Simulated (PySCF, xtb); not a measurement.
In(H)2(Me)(AsH3) (CH8AsIn), SMILES [AsH3].[CH3][InH2] (of its parts, which are bonded in the computed structure), neutral, multiplicity 1.

Harmonic wavenumbers (cm⁻¹) from GFN2-xTB in xtb at its own minimum, in rising order: 34, 47, 80, 93, 98, 153, 251, 328, 442, 462, 629, 654, 659, 959, 1005, 1016, 1225, 1412, 1440, 1447, 1493, 1898, 1961, 2010, 2959, 2964, 2971.

What does B3LYP-D3(BJ)/def2-SVP (PySCF) give at its own minimum? (Estimate from the structure and the level; the computed values follow.)

47, 55, 69, 92, 144, 207, 321, 354, 474, 496, 608, 692, 725, 920, 1015, 1016, 1180, 1438, 1438, 1718, 1727, 2222, 2243, 2244, 3033, 3127, 3140. Paired by order, the mean absolute difference is 85 cm⁻¹ and the zero-point energies are 41.0 and 43.9 kcal/mol.
